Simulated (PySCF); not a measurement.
Problem. Write Cartesian coordinates for InChI=1S/C2H5AsSi/c1-2-4-3/h1H,3-4H2 as optimised with PBE0-D3(BJ)/def2-SVP.

Solution. 
```
atom  x, y, z in Å
C1    -2.1952    0.4595    1.2601
C2    -1.2456   -0.0885    0.7311
Si3    0.2187   -0.8532   -0.0627
As4    2.0009    0.7037    0.0782
H5    -3.0418    0.9342    1.7236
H6     0.6014   -2.0846    0.6893
H7    -0.1294   -1.2241   -1.4659
H8     2.8295   -0.0846   -0.9342
H9     1.3818    1.5726   -1.0121
```

Any rigid rotation of these coordinates is as good. Atoms count from 1 in this order. The 4 heavy atoms lie in one plane (0.002 Å rms). Si3 (SiH2 silicon) is distorted tetrahedral (angles from 107.5° to 113.2°). As4 (arsenic bonded to Si and 2 H) is pyramidal (angles 92.3°, 91.7° and 91.5°, sum 275.5°, 0.95 Å off the plane of its three neighbours).

Bonds between heavy atoms (Å): C1≡C2 1.217, C2–Si3 1.833, Si3–As4 2.371.

The calculation used PBE0-D3(BJ)/def2-SVP geometry optimisation, gas phase in PySCF.

Not checked by PBE0-D3(BJ)/def2-SVP frequencies. The numbers are those of one conformer (C2–Si3–As4–H -167° and -74°).

On AMD EPYC 9R45, one thread, no GPU, shared host with 96 logical CPUs at a one-minute load of 24, this took 14 s and 0.42 GiB of memory at its peak. These figures are those of the optimisation.
